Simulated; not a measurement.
Isoelectronic series with 56 electrons, each ion in its NIST ground configuration. Method: Dirac Kohn-Sham, PBE, spin-unpolarised, spherical densities, finite nucleus; open shells are shared between the two j in proportion to 2j + 1; Fermi nuclear charge, rms radius of each element as measured or else 0.836 A^(1/3) + 0.57 fm; computed with a radial shooting solver on a logarithmic mesh with Libxc functionals. Total energies (hartree) and mean radii <r> (bohr):

| ion | configuration | E (hartree) | 4f7/2 | 4f5/2 | 4d5/2 |
|---|---|---|---|---|---|
| Pm5+ | [Kr] 4d10 4f3 5s2 5p5 | -10020.9556 | 0.8582 | 0.8516 | 0.6831 |
| Dy10+ | [Kr] 4d10 4f8 5s2 | -12138.1476 | 0.7046 | 0.6988 | 0.6050 |
| Lu15+ | [Kr] 4d10 4f10 | -14501.2283 | 0.5752 | 0.5703 | 0.5338 |
| Os20+ | [Kr] 4d10 4f10 | -17121.0185 | 0.4811 | 0.4767 | 0.4721 |
| Tl25+ | [Kr] 4d10 4f10 | -20007.7658 | 0.4169 | 0.4128 | 0.4229 |
| Rn30+ | [Kr] 4d10 4f10 | -23177.0479 | 0.3695 | 0.3653 | 0.3830 |
| Pa35+ | [Kr] 4d10 4f10 | -26649.3753 | 0.3325 | 0.3284 | 0.3499 |
| Cm40+ | [Kr] 4d10 4f10 | -30448.4339 | 0.3027 | 0.2986 | 0.3220 |
| Md45+ | [Kr] 4d10 4f10 | -34605.7136 | 0.2781 | 0.2739 | 0.2982 |

Run times: 9 timed runs behind this needed 0.15 to 0.22 s of wall time each (median 0.16 s), on one thread (processor not recorded).
